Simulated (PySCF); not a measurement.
Br3Pb (SMILES [Br][Pb-]([Br])[Br]), charge -1, singlet, at a GFN2-xTB geometry (such geometries of metal compounds can be far from the true shape) (core potentials on Br, Pb).

Here is a job for PySCF.
```python
from pyscf import gto, scf, dft

mol = gto.M(
    atom='''
Pb    0.00381371   -0.00015158    0.64375725
Br    0.60057734   -2.35520043   -0.50687391
Br    1.73497476    1.70048433   -0.51263926
Br   -2.34448708    0.65507125   -0.48871810
''',
    basis='lanl2dz',
    ecp={'Br': 'lanl2dz', 'Pb': 'lanl2dz'},
    charge=-1,
    verbose=4,
)

mf = dft.RKS(mol)
mf.xc = 'b3lyp'
mf = mf.density_fit(auxbasis='def2-universal-jkfit')
mf.kernel()
```

**Question.** What does this run give for the total energy, nuclear repulsion energy, Mulliken (on the basis functions themselves) charges in atom order, number of basis functions, HOMO-LUMO gap, HOMO energy?

**Answer.** 
| Quantity | Value |
|---|---|
| total energy | -43.2395 Eh |
| nuclear repulsion energy | 35.0069 Eh |
| Mulliken (on the basis functions themselves) charges in atom order | Pb1 0.60, Br2 -0.53, Br3 -0.53, Br4 -0.53 |
| number of basis functions | 32 |
| HOMO-LUMO gap | 5.08 eV |
| HOMO energy | -2.59 eV |
